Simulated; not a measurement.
Computed with an electronic-structure code on PBE0-D4/def2-TZVP structures; ΔE is electronic, products minus reactants. CCSD(T)/CBS adds triple-zeta CCSD(T) − MP2 to the extrapolated MP2 energy (def2 sets, frozen cores). This one scheme is used for every species. Functionals use def2-TZVPP. Each species was taken in one conformer, which may not be the lowest.

Consider the formal exchange of groups at a C–C bond: `CCCCCCCCCCCC` + CH₃OH → `CCCCCCCCCCO` + propane.

| level | ΔE (eV) |
| --- | --- |
| revPBE-D4 | -0.14 |
| BHLYP | -0.23 |
| MP2/def2-SVP | -0.19 |
| MP2/def2-QZVPP | -0.14 |

**Question.** What does CCSD(T)/CBS give? (Estimate.)

**Answer.** Computed: -0.14 eV. The listed levels differ from it by 0.00, -0.09, -0.05, 0.00 eV.

Largest T1 diagnostic among the species: 0.009.

Leaving LDA and LC-ωPBE aside and taking each functional with its dispersion term where it has one, the values, not all of them listed here, spread over 0.06 eV, from B2PLYP to revPBE-D4. LDA lies +0.05 eV from PBE without D4. At CCSD(T), def2-SVP lies −0.05 eV from the extrapolated value and def2-TZVPP −0.01 eV. The D4 term adds +0.09 eV with B3LYP and +0.06 eV with PBE0; it sums over pairs of atoms, weighted by their polarisabilities, and B3LYP, whose exchange is more repulsive, gets the larger term.

B3LYP here is the variant with VWN-RPA as its local correlation; programs differ in this.

CCSD(T)/CBS has its own doubt, a few kJ/mol and more with outer-core shells, so smaller differences from it don't rank the levels.

Wall times of runs on species here (6 to 38 atoms): revPBE-D4/def2-TZVPP single point (4 runs), 1.1 to 3.5 s each on 2 to 11 threads, plus one NVIDIA H100 GPU for 2 of the runs; CCSD(T)/def2-QZVPP single point, 87 s on 2 threads. The processor was AMD EPYC 7R13 (where recorded). Some hosts were shared with other jobs. The program was a development build.
